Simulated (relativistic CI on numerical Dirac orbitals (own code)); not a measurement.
Ions with 95 electrons, Am I to Lr IX

These numbers are calculated, not measured: Dirac-Coulomb-Breit CI, KLI orbitals optimised for each configuration, QED by a radiative potential, unscaled Slater integrals (own radial code, finite nucleus).

Configuration list (outside the closed core [Xe] 4f14 5d10 6p6): 5f⁹6s², 5f¹¹, 5f¹⁰6s, 5f¹⁰7s, 5f⁹7s². The list is cut by size and lacks configurations that can hold low levels.

Energies above each ion's lowest level, in eV. Levels are followed by their leading LS label, which can pass from one level to another where the coupling changes.

```tsv
Ion	5f⁹6s² ⁶H°15/2	5f⁹6s² ⁶H°13/2	5f⁹6s² ⁶F°11/2	5f⁹6s² ⁶H°9/2	5f⁹6s² ⁶F°7/2
Am I	0	0.40215	0.75732	0.75899	0.92717
Cm II	0	0.60633	1.0276	1.1389	1.3507
Bk III	?	?	?	?	?
Cf IV	0	0.93665	1.0507	1.6766	1.8422
Es V	0	1.1241	1.1694	1.9532	2.1095
Fm VI	0	1.3296	1.2807	2.2419	2.3833
Md VII	0	1.5545	1.3862	2.545	2.6672
No VIII	0	1.8001	1.4869	2.8644	2.9631
Lr IX	0	2.0671	1.5835	3.2014	3.2702
```

Q: Fill in the row of Bk III.

A: 5f⁹6s² ⁶H°15/2 0, 5f⁹6s² ⁶H°13/2 0.76537, 5f⁹6s² ⁶F°11/2 0.92125, 5f⁹6s² ⁶H°9/2 1.4085, 5f⁹6s² ⁶F°7/2 1.5733 (eV).

The lowest level keeps the configuration 5f⁹6s² and J = 15/2 throughout.

Between Z = 100 and 103 the energy of 5f⁹6s² ⁶H°13/2 follows a local power law Z^14.9. For orientation: electrostatic splittings inside a shell grow about linearly with the screened charge, excitations that change n as its square, and fine structure as its fourth power; written in Z itself the exponents are larger, since the screened charge grows faster in proportion.

For Am I NIST ASD gives another ground level, 5f7 7s2 8S°7/2.

For Cm II NIST ASD gives another ground level, 5f7 7s2 8S°7/2.

The members near neutrality are the least accurate: they can be off by several eV, miss lower levels of configurations outside the list, or start from a wrong lowest level.

Run times: 9 timed runs behind this took 0.78 to 1.4 s of wall time each (median 0.83 s), on one thread (processor not recorded).
